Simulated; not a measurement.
The gradient vanishes at this geometry of BH(CH3)2.

```xyz
10

B      0.5258     0.0000    -0.1478
H      1.6762     0.0000    -0.4914
C     -0.1709     1.3860     0.0541
H     -0.1257     1.9496    -0.8851
H     -1.2081     1.3423     0.3852
H      0.4036     1.9895     0.7653
C     -0.1709    -1.3860     0.0541
H     -0.1257    -1.9496    -0.8851
H      0.4036    -1.9895     0.7653
H     -1.2081    -1.3423     0.3852
```
Charge 0, spin multiplicity 1.

Q: Is this stationary point a minimum or a saddle point for frozen-core MP2/def2-TZVP, restricted? Give the evidence from the Hessian.

A: Saddle of order 2, 102i, 46i cm⁻¹. Modes (cm⁻¹): 102i, 46i, 336, 608, 664, 755, 769, 1024, 1042, 1077, 1237, 1328, 1339, 1471, 1475, 1475, 1487, 2615, 3045, 3045, 3115, 3116, 3166, 3168. The lowest imaginary mode moves mainly the six methyl hydrogens (H4, H8, H6, H9, H5, H10). Stepping along it and relaxing lowers the energy by 0.76 kJ/mol: the bonds are kept, in a shape that is trigonal planar (that point against this one: another conformation, C–B–C–H torsions 17/19/98/99/146/147° against 2/121/125°), and the point group is then C2 (minimum).
